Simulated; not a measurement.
Input:

Input:
```yaml
crystal:
  periodic: [false, false, false]
  atoms:
    - {symbol: Cs, position_ang: [-0.00000000, -0.00000000, -1.65715595]}
    - {symbol: I, position_ang: [0.00000000, 0.00000000, 1.71969014]}
basis:
  gaussian:
    orbitals: def2-TZVPD
hamiltonian:
  xc: {name: PBE}
total_charge: -1
magnetization: {spin_polarized: true, initial_magnetization: 1}
```

Problem. What final total energy does it print?

Solution. -317.96546 Eh (PBE/def2-TZVPD). The basis has 91 functions.
